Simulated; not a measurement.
Consider the formal exchange of groups at a C–C bond: `N#C[CH2][AlH2]` + `CCN` → `NCC[CH2][AlH2]` + `C#N`.

Isolated molecules relaxed with PBE0-D4/def2-TZVP; ΔE leaves out vibrations. CBS: MP2 limit from def2 TZ/QZ plus the TZ coupled-cluster correction, frozen cores. This one scheme is used for every species. DFT in def2-TZVPP. Each species was taken in one conformer, which may not be the lowest.

(1) Is it downhill or uphill in electronic energy at CCSD(T)/CBS, and by how much? (An estimate is asked.)

(2) What do these levels give: PBE-D4, ωB97X-V, PBE0, HF/def2-TZVPP, MP2/def2-TZVPP, HF/CBS(def2)? (Estimate.)

Largest T1 diagnostic among the species: 0.014.

Results:

(1) The program gave: Uphill: ΔE = +52.8 kJ/mol.

(2) The program gave: PBE-D4 59.9, ωB97X-V 58.1, PBE0 65.8, HF/def2-TZVPP 72.8, MP2/def2-TZVPP 56.0, HF/CBS(def2) 73.1 kJ/mol.

In def2-TZVPP, CCSD(T) changes the Hartree–Fock value by −19.5 kJ/mol (the triples alone add −1.9 kJ/mol) and MP2 changes it by −16.8 kJ/mol. The D4 term adds −8.0 kJ/mol with B3LYP and −4.7 kJ/mol with PBE0; it sums over pairs of atoms, weighted by their polarisabilities, and B3LYP, whose exchange is more repulsive, gets the larger term.

B3LYP here is the variant with VWN-RPA as its local correlation; programs differ in this.

Wall times of runs on species here (3 to 15 atoms): PBE-D4/def2-TZVPP single point (4 runs), 0.35 to 3.7 s each on 2 to 4 threads; PBE0-D4/def2-TZVP vibrational analysis (3 runs), 3.6 to 80 s each on 2 threads. They ran on Arm Neoverse V1 or Arm Neoverse V2 (where recorded). Some hosts were shared, so the times are rough. The program was a development build.
